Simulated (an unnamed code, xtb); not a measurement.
## Two structures of C4H10AlB

Structure X is `B[CH2][Al]([CH3])[CH]=C`, a singlet and structure Y is a singlet given by its coordinates. Both are isolated molecules in the gas phase, relaxed with r2SCAN-D4/def2-SVP; the shapes shown needn't be the lowest conformers.

X (Å):

```xyz
16

C    -0.9358   -0.8101   -1.5618
C    -0.1238    2.4722   -1.2214
C    -1.3571    0.6640    1.4359
C    -1.6724   -0.5322    1.9732
Al   -0.7680    0.8182   -0.4124
B     0.3122   -1.5703   -1.1724
H     1.3843   -1.3014   -1.6772
H     0.2960   -2.3876   -0.2758
H    -1.9100   -1.2394   -1.2723
H    -0.9503   -0.3427   -2.5614
H     0.7887    2.3034   -1.8198
H     0.0981    3.2617   -0.4845
H    -0.8724    2.8873   -1.9214
H    -1.4301    1.5305    2.1124
H    -1.6283   -1.4618    1.3883
H    -1.9840   -0.6545    3.0204
```

Y (Å):

```yaml
atoms:
  - { symbol: C, position_ang: [0.3823, 1.0712, -1.0024] }
  - { symbol: C, position_ang: [-0.1767, 0.3959, 0.1617] }
  - { symbol: C, position_ang: [0.0089, 0.7755, 1.4695] }
  - { symbol: C, position_ang: [2.5550, -1.5817, -0.0158] }
  - { symbol: Al, position_ang: [1.9937, 0.2826, 0.1055] }
  - { symbol: B, position_ang: [0.4807, 0.4247, -2.3601] }
  - { symbol: H, position_ang: [0.9524, 1.0215, -3.3006] }
  - { symbol: H, position_ang: [0.1347, -0.7305, -2.5010] }
  - { symbol: H, position_ang: [0.6135, 2.1381, -0.8543] }
  - { symbol: H, position_ang: [-0.5977, -0.6047, -0.0195] }
  - { symbol: H, position_ang: [-0.3512, 0.1514, 2.2920] }
  - { symbol: H, position_ang: [0.3796, 1.7755, 1.7235] }
  - { symbol: H, position_ang: [2.8591, 1.4875, 0.6550] }
  - { symbol: H, position_ang: [3.3508, -1.7029, -0.7714] }
  - { symbol: H, position_ang: [2.9734, -1.9408, 0.9400] }
  - { symbol: H, position_ang: [1.7362, -2.2618, -0.3007] }
```

Close contacts (Å): C1–C2 1.46, C1–Al5 2.11, C1–B6 1.51, C2–C3 1.37, C2–Al5 2.17, C3–Al5 2.46, C4–Al5 1.95, C1–H9 1.10, C2–H10 1.10, C3–H11 1.09, C3–H12 1.10, C4–H14 1.10, C4–H15 1.10, C4–H16 1.10, Al5–H13 1.58, B6–H7 1.21, B6–H8 1.21.

**Question.** Estimate which is lower in electronic energy at CCSD(T)/def2-SVP + ΔMP2/def2-TZVPP, and by roughly how much.

**Answer.** The CCSD(T)/def2-SVP + ΔMP2/def2-TZVPP calculation puts structure X lower, by 1.58 kcal/mol.

How the difference moves with the method:

| level | geometry | E(Y) − E(X) (kcal/mol) | departure from the last row (kcal/mol) | job, with rough time for the two |
| --- | --- | --- | --- | --- |
| r2SCAN-D4/def2-SVP | r2SCAN-D4/def2-SVP | −2.41 | −3.99 | optimisation, 80 s |
| HF/def2-SVP | r2SCAN-D4/def2-SVP | +6.11 | +4.53 | part of the CCSD(T) run |
| MP2/def2-SVP | r2SCAN-D4/def2-SVP | −0.50 | −2.07 | part of the CCSD(T) run |
| CCSD(T)/def2-SVP | r2SCAN-D4/def2-SVP | +1.27 | −0.31 | single point |
| CCSD(T)/def2-SVP + ΔMP2/def2-TZVPP | r2SCAN-D4/def2-SVP | +1.58 |  | single point, 37 s |

r2SCAN-D4/def2-SVP puts the two in the other order. MP2/def2-SVP finds them nearly level. The largest departure from CCSD(T)/def2-SVP + ΔMP2/def2-TZVPP is that of HF/def2-SVP, 4.53 kcal/mol. Levels run at GFN2-xTB geometries aren't shown. The last row adds to CCSD(T) the change of the MP2 difference between the two basis sets, here +0.31 kcal/mol.

With thermal terms from frequencies at re-optimised GFN2-xTB minima (ideal gas, soft modes damped towards free rotors, one conformer each, 298.15 K, 1 atm): on the last row, ΔE + ΔZPE = +0.61, ΔH = +0.18, ΔG = +1.46 kcal/mol.

The correlated steps freeze 10 core orbitals. Codes used: unnamed code, xtb 6.7.1; the last row on 2 threads of Intel(R) Xeon(R) 6975P-C (Granite Rapids) on a shared host.

Wall times with 16 atoms in the input: unnamed code (9 runs), 0.18 to 74 s each. They ran on 2 threads of Intel Xeon 6975P-C (Granite Rapids). The machines were shared, so the times are rough. The unnamed code was a development build.
